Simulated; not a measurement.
Reaction (substitution at a C–Sn bond): `C[CH2][SnH2][SiH3]` + NH₃ → `CCN` + `[SiH3][SnH3]`

Computed with an electronic-structure code on PBE0-D4/def2-TZVP structures; ΔE is electronic, products minus reactants. CCSD(T)/CBS adds triple-zeta CCSD(T) − MP2 to the extrapolated MP2 energy (def2 sets, frozen cores). This one scheme is used for every species. DFT in def2-TZVPP. Elements past krypton have def2 core potentials. For Sn outer-core shells are correlated without core-valence functions, which leaves a few kJ/mol of doubt a bond. One conformer a species, not always the lowest.

`C[CH2][SnH2][SiH3]`:

```xyz
14

C    -1.905   -0.560    0.211
C    -1.285    0.824    0.097
Sn    0.801    0.863    0.643
Si    2.149   -0.738   -0.840
H    -1.840   -0.950    1.230
H    -1.409   -1.282   -0.443
H    -2.964   -0.547   -0.064
H    -1.360    1.207   -0.924
H    -1.798    1.540    0.743
H     1.413    2.457    0.504
H     0.944    0.389    2.284
H     2.053   -0.324   -2.267
H     1.617   -2.124   -0.725
H     3.584   -0.754   -0.450
```

NH₃:

Cartesian coordinates in Å:
```
N 0.032 -0.271 -0.070
H 0.377 0.348 -0.794
H -0.941 -0.035 0.084
H 0.532 -0.042 0.780
```

`CCN`:

```xyz
10

C     0.228   -0.459   -0.943
C     0.468    0.191    0.411
N    -0.725    0.568    1.152
H     1.170   -0.713   -1.438
H    -0.328    0.211   -1.605
H    -0.353   -1.380   -0.836
H     1.079    1.091    0.285
H     1.055   -0.482    1.044
H    -1.307   -0.245    1.318
H    -1.285    1.217    0.612
```

`[SiH3][SnH3]`:

Z-matrix (Å, degrees):
```
Si
Sn 1 2.560
H 1 1.487 2 110.2
H 1 1.487 2 110.2 3 -120.0
H 1 1.487 2 110.2 3 120.0
H 2 1.708 1 110.8 3 179.5
H 2 1.708 1 110.8 3 -60.5
H 2 1.708 1 110.7 3 59.5
```

| species | r2SCAN energy (Eh) |
| --- | --- |
| `C[CH2][SnH2][SiH3]` | -586.03851 |
| NH₃ | -56.54856 |
| `CCN` | -135.14136 |
| `[SiH3][SnH3]` | -507.42894 |

**Question.** Work out ΔE.

**Answer.** ΔE = (-135.14136) + (-507.42894) − (-586.03851) − (-56.54856) = 0.01677 Eh = +44.0 kJ/mol. CCSD(T)/CBS gives +56.1 kJ/mol.

Largest T1 diagnostic among the species: 0.013.

The D4 term adds +7.4 kJ/mol with B3LYP and +4.5 kJ/mol with PBE0; it sums over pairs of atoms, weighted by their polarisabilities, and B3LYP, whose exchange is more repulsive, gets the larger term. In def2-TZVPP, CCSD(T) changes the Hartree–Fock value by +21.9 kJ/mol (the triples alone add +3.1 kJ/mol) and MP2 changes it by +30.8 kJ/mol.

B3LYP here is the variant with VWN-RPA as its local correlation; programs differ in this.

Wall-clock times of runs on species here (4 to 14 atoms): PBE0-D4/def2-TZVPP single point (4 runs), 0.46 to 4 s each on 2 threads, plus one NVIDIA H100 GPU for one of the runs; PBE0-D4/def2-TZVP relaxation (4 runs), 2.4 to 21 s each on 2 threads, plus one NVIDIA H100 GPU for one of the runs; CCSD(T)/def2-TZVPP single point (4 runs), 1.6 to 69 s each on 2 threads, plus one NVIDIA H100 GPU for one of the runs; PBE0-D4/def2-TZVP vibrational analysis (3 runs), 7.5 s to 2.1 min each on 2 threads. The processor was AMD EPYC 7R13 (where recorded). Some hosts and some GPUs were shared, so the times are rough. The program was a development build.
